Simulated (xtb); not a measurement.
Someone meant to run GFN2-xTB with ALPB(water) run with xtb on triflic acid (CHF$_{3}$O$_{3}$S), singlet, at a GFN2-xTB geometry.

Here is a job for xtb.
```
$ xtb mol.xyz --gfn 2 --chrg 0 --uhf 0 --json

# file mol.xyz
8

O     1.41469782   -0.49779905   -1.06169565
S     0.80886675    0.30104012    0.16311669
O     1.27034678   -0.28302073    1.37173556
O     0.90598970    1.68891681   -0.07270317
C    -0.97345522   -0.20872619   -0.06496558
F    -1.73274043    0.25154402    0.91428660
F    -1.43423367    0.23041401   -1.22337302
F    -1.01685156   -1.53813106   -0.06070275
H     1.82502020   -1.32350365   -0.79066498
```

Output, abridged:

```
   ID    Z sym.   atoms
    1    8 O      1, 3, 4
    2   16 S      2
    3    6 C      5
    4    9 F      6-8

           -------------------------------------------------
          |                Calculation Setup                |
           -------------------------------------------------

           -------------------------------------------------
          |                 G F N 2 - x T B                 |
           -------------------------------------------------

          ...................................................
          :                      SETUP                      :
          :.................................................:
          :  # basis functions                  38          :
          :  # atomic orbitals                  37          :
          :  # shells                           17          :
          :  # electrons                        49          :
          :  max. iterations                   250          :
          :  Hamiltonian                  GFN2-xTB          :
          :  restarted?                      false          :
          :  GBSA solvation                  false          :
          :  PC potential                    false          :
          :  electronic temp.          300.0000000     K    :
          :  accuracy                    1.0000000          :
          :  -> integral cutoff          0.2500000E+02      :
          :  -> integral neglect         0.1000000E-07      :
          :  -> SCF convergence          0.1000000E-05 Eh   :
          :  -> wf. convergence          0.1000000E-03 e    :
          :  Broyden damping             0.4000000          :
          :  net charge                          0          :
          :  unpaired electrons                  0          :
          ...................................................

 iter      E             dE          RMSdq      gap      omega  full diag
   1    -31.6115437 -0.316115E+02  0.908E+00    7.99       0.0  T
   2    -31.6505764 -0.390327E-01  0.610E+00    6.94       1.0  T
   3    -31.6737408 -0.231644E-01  0.425E+00    7.86       1.0  T
   4    -31.7470159 -0.732751E-01  0.157E+00    7.78       1.0  T
   5    -31.7439842  0.303179E-02  0.136E+00    7.83       1.0  T
   6    -31.7409488  0.303532E-02  0.149E+00    7.72       1.0  T
   7    -31.7531561 -0.122073E-01  0.494E-01    7.78       1.0  T
   8    -31.7521113  0.104484E-02  0.643E-01    7.80       1.0  T
[...]
         :: total energy             -31.652636668159 Eh    ::
[...]
     2  16 S        3.597     1.391    96.155    16.504
     3   8 O        0.860    -0.480    23.348     6.478
     4   8 O        0.860    -0.481    23.376     6.482
     5   6 C        3.316     0.402    18.730     6.898
     6   9 F        0.803    -0.124    10.482     3.824
     7   9 F        0.806    -0.118    10.417     3.813
     8   9 F        0.814    -0.123    10.469     3.822

 Mol. C6AA /au·bohr⁶  :       1442.319431
 Mol. C8AA /au·bohr⁸  :      38122.488696
 Mol. α(0) /au        :         54.259165

Wiberg/Mayer (AO) data.
largest (>0.10) Wiberg bond orders for each atom

 ---------------------------------------------------------------------------
     #   Z sym  total        # sym  WBO       # sym  WBO       # sym  WBO
 ---------------------------------------------------------------------------
     1   8 O    1.589 --     2 S    1.221     3 O    0.138     4 O    0.135
     2  16 S    4.982 --     4 O    1.583     3 O    1.565     1 O    1.221
                             5 C    0.560
     3   8 O    1.905 --     2 S    1.565     1 O    0.138     4 O    0.132
     4   8 O    1.922 --     2 S    1.583     1 O    0.135     3 O    0.132
     5   6 C    3.742 --     7 F    1.011     6 F    1.004     8 F    1.003
                             2 S    0.560
     6   9 F    1.149 --     5 C    1.004
     7   9 F    1.157 --     5 C    1.011
     8   9 F    1.148 --     5 C    1.003
 ---------------------------------------------------------------------------

Topologies differ in total number of bonds
Writing topology from bond orders to xtbtopo.mol

molecular dipole:
                 x           y           z       tot (Debye)
 q only:       -0.875       0.039       0.208
   full:       -1.002       0.055       0.250       2.628
molecular quadrupole (traceless):
                xx          xy          yy          xz          yz          zz
 q only:        0.452       0.456      -0.268       0.468       0.353      -0.184
  q+dip:        1.400       0.808      -0.804       0.496       0.643      -0.596
   full:        1.639       0.822      -0.937       0.460       0.646      -0.702

           -------------------------------------------------
          | TOTAL ENERGY              -31.652636668159 Eh   |
          | GRADIENT NORM               0.122493223900 Eh/α |
          | HOMO-LUMO GAP               7.780396007537 eV   |
           -------------------------------------------------

normal termination of xtb
```

Problem. Diagnose this run.

Solution. The first line of the XYZ file counts one atom too few, so the last atom, H, is dropped and the CF$_{3}$SO$_{3}$ radical (49 electrons) is computed. The command also lacks `--alpb water`, so the run is in the gas phase (`GBSA solvation false`). The run ends without an error, but with the wrong result: -31.65264 Eh against -32.29389 Eh for the correct input (402.4 kcal/mol, mostly from the missing atom; the solvation free energy in the correct run is -0.0236 Eh). With both faults together: gap 7.78 eV in place of 7.62 eV; gradient norm 0.122 Eh/bohr in place of 0.042 Eh/bohr. Mend: give the true count and add the solvent flag.
```diff
-$ xtb mol.xyz --gfn 2 --chrg 0 --uhf 0 --json
+$ xtb mol.xyz --gfn 2 --chrg 0 --uhf 0 --alpb water --json
 # file mol.xyz
-8
+9
```
